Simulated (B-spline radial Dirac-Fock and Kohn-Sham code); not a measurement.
Magnetic form factor of the 4d shell of At⁴⁸⁺

System: astatine as At⁴⁸⁺, configuration [Kr] 4d1.

Model: relativistic Hartree-Fock (Dirac-Fock) wave functions, averaged over the configuration. Program: a B-spline atomic structure program. ⟨j_K⟩ is the integral of the 4d radial density with the spherical Bessel function j_K(4πsr), s = sin θ/λ.

```
s (Å⁻¹)    ⟨j0⟩    ⟨j2⟩    ⟨j4⟩
      0  1.0000  0.0000  0.0000
   0.05  0.9976  0.0010  0.0000
    0.1  0.9903  0.0039  0.0000
   0.15  0.9783  0.0086  0.0000
    0.2  0.9618  0.0152  0.0001
   0.25  0.9408  0.0234  0.0002
    0.3  0.9158  0.0331  0.0004
   0.35  0.8869  0.0442  0.0007
    0.4  0.8546  0.0565  0.0012
   0.45  0.8192  0.0697  0.0019
    0.5  0.7811  0.0836  0.0029
    0.6  0.6988  0.1126  0.0057
    0.7  0.6110  0.1417  0.0098
    0.8  0.5215  0.1690  0.0156
    0.9  0.4334  0.1931  0.0230
      1  0.3498  0.2125  0.0320
    1.1  0.2729  0.2265  0.0423
    1.2  0.2046  0.2345  0.0536
    1.4  0.0975  0.2327  0.0777
    1.6  0.0305  0.2103  0.1003
```

Radial moments of the shell: ⟨r²⟩ = 0.1319, ⟨r⁴⟩ = 0.02528, ⟨r⁶⟩ = 0.006317 in powers of bohr.

Values without a named source are computed, but for edge energies of neutral atoms, which are taken from tables.
